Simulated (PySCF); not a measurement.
A species of formula C7H9F has this rotational fingerprint, computed with PBE0/def2-SVPD in PySCF (dipole) on a GFN2-xTB geometry, gas phase:

| Quantity | Value |
| --- | --- |
| Rotational constants | A = 4752, B = 1261, C = 1080 MHz |
| Dipole components | \|μa\| = 1.12 D, \|μb\| = 1.53 D, \|μc\| = 0.06 D |
| Inertial defect | -39.13 u·Å² |
| κ | -0.90 |

**Question.** Which candidate fits, each taken in the one conformer that was computed?
A. `CC1=C(F)[C@@H]2C[C@@H]2C1`
B. `[F:1][C@@H:2]1[CH:3]=[CH:4][CH:5]=[CH:6][CH2:7][CH2:8]1` with F1–C2–C3–C4 -170°, C3–C4–C5–C6 16°, C5–C6–C7–C8 10°, C6–C7–C8–C2 -58°
C. `[CH2:1]=[C:2]([CH3:3])[C@@H:4]1[C@H:5]2[C@@H:6]([F:7])[C@@H:8]12` with C1–C2–C4–C5 36°
D. `[CH2:1]=[CH:2][C:3](=[CH2:4])/[CH:5]=[CH:6]/[CH2:7][F:8]` with C1–C2–C3–C4 150°, C2–C3–C5–C6 -30°, C5–C6–C7–F8 -3°
E. `[F:1][CH2:2][C:3]1=[CH:4][CH2:5][C@@H:6]2[CH2:7][C@H:8]12` with F1–C2–C3–C4 -5°

**Answer.** C. It is C=C(C)[C@@H]1[C@H]2[C@@H](F)[C@@H]12, a near-prolate asymmetric top. The candidates at the same level (rigid rotor, commonest isotopes):

```json
{"SMILES": "F[C@@H]1C=CC=CCC1", "A (MHz)": "3345", "B (MHz)": "1846", "C (MHz)": "1263", "μa (D)": "1.87", "μb (D)": "0.61", "μc (D)": "0.12", "Δ (u·Å²)": "-24.53", "point group": "C1", "rotor": "asymmetric top"}
{"SMILES": "CC1=C(F)[C@@H]2C[C@@H]2C1", "A (MHz)": "3071", "B (MHz)": "2101", "C (MHz)": "1394", "μa (D)": "1.09", "μb (D)": "1.47", "μc (D)": "0.12", "Δ (u·Å²)": "-42.65", "point group": "C1", "rotor": "asymmetric top"}
{"SMILES": "C=CC(=C)/C=C/CF", "A (MHz)": "3581", "B (MHz)": "1118", "C (MHz)": "892.2", "μa (D)": "0.63", "μb (D)": "1.31", "μc (D)": "0.91", "Δ (u·Å²)": "-26.63", "point group": "C1", "rotor": "asymmetric top"}
{"SMILES": "FCC1=CC[C@@H]2C[C@H]12", "A (MHz)": "4535", "B (MHz)": "1452", "C (MHz)": "1202", "μa (D)": "1.70", "μb (D)": "1.10", "μc (D)": "0.36", "Δ (u·Å²)": "-38.88", "point group": "C1", "rotor": "asymmetric top"}
{"SMILES": "C=C(C)[C@@H]1[C@H]2[C@@H](F)[C@@H]12", "A (MHz)": "4752", "B (MHz)": "1261", "C (MHz)": "1080", "μa (D)": "1.12", "μb (D)": "1.53", "μc (D)": "0.06", "Δ (u·Å²)": "-39.13", "point group": "–", "rotor": "near-prolate asymmetric top"}
```

`CC1=C(F)[C@@H]2C[C@@H]2C1` has B 67 % too high; `C=CC(=C)/C=C/CF` has A 25 % too low; `FCC1=CC[C@@H]2C[C@H]12` has B 15 % too high; `F[C@@H]1C=CC=CCC1` has B 46 % too high. No structure here is proved a minimum.

Timing: 5 timed runs behind this (TDDFT PBE0/def2-SVPD; inputs of 17 atoms) needed 48 to 96 s of wall time each (median 56 s), on one thread of Arm Neoverse N1 or Intel Xeon Platinum 8488C (where recorded). Some hosts were shared with other jobs, which can slow a run.
